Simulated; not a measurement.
One start relaxed at several levels (unnamed code in def2-TZVP; correlated levels with the program's default frozen cores; the program runs unrestricted): Li(Me), multiplicity 3.

```xyz
5

Li    -1.2653    -0.7411    -1.0636
C      0.1000     0.0238     0.0568
H      0.6596    -0.6624     0.6548
H     -0.3205     0.7462     0.8217
H      0.8263     0.6334    -0.4697
```
Charge 0, spin multiplicity 3.

MP2 started from a stationary point reached with r2SCANh/def2-TZVP; CCSD(T) started from a stationary point reached with r2SCANh/def2-TZVP. Bonds are judged by distance (1.2 times the sum of covalent radii, 1.32 for bridging hydrogen, 1.5 where pieces are held stiffly; atoms across a flat four-ring of two O, N, S or halogen bridges, and doubly bridged s-block atoms, are not joined).

The multiplicity alone is fixed; the levels may sit in different spatial states.

| level | first stationary point | lowering from it (kcal/mol) | final structure | point group | C–H bonds (Å) | lowest mode (cm⁻¹) | rough cost (core-s, shared machine) |
|---|---|---|---|---|---|---|---|
| r2SCANh | no bound minimum reached, the pieces drift apart (imaginary modes left, in cm⁻¹: 25i, 23i; the symmetry of the start may hold them in an orientation that does not bind) | 0.0 | separated CH3 + Li (closest contact Li···C 5.0 Å), [CH3].[Li] | Cs (near C3v) | 1.078 | - | 90 |
| CAM-B3LYP | no bound minimum reached, the pieces drift apart | 0.0 | separated CH3 + Li (closest contact Li···H 7.2 Å), [CH3].[Li] | Cs | 1.078 | - | 100 |
| MP2 | no bound minimum reached, the pieces drift apart (imaginary modes left, in cm⁻¹: 12i, 10i; the symmetry of the start may hold them in an orientation that does not bind) | 0.0 | separated CH3 + Li (closest contact Li···C 5.9 Å), [CH3].[Li] | near C3v | 1.076 | - | 60 (from a pre-relaxed start) |
| CCSD(T) | very flat minimum (lowest mode 15 cm⁻¹; its symmetry is not resolved) | 0.0 | separated CH3 + Li (closest contact Li···C 5.6 Å), [CH3].[Li] | Cs (near C3v) | 1.081 | 15 | 700 (from a pre-relaxed start) |

Which piece holds the spin is not read from the run. Distances between the pieces and their soft modes are only loosely converged.
r2SCANh: At this level the state lies 42.1 kcal/mol above the end found at multiplicity 1.
r2SCANh: At the end point <S²> = 2.01.
CAM-B3LYP: At this level the state lies 46.6 kcal/mol above the end found at multiplicity 1.
CAM-B3LYP: At the end point <S²> = 2.00.
MP2: At this level the state lies 45.4 kcal/mol above the end found at multiplicity 1.
MP2, CCSD(T): At the end point <S²> of the reference = 2.01.
MP2, CCSD(T): Frozen core orbitals: 1, fewer than the noble-gas cores hold.
CCSD(T): At this level the state lies 44.7 kcal/mol above the end found at multiplicity 1.
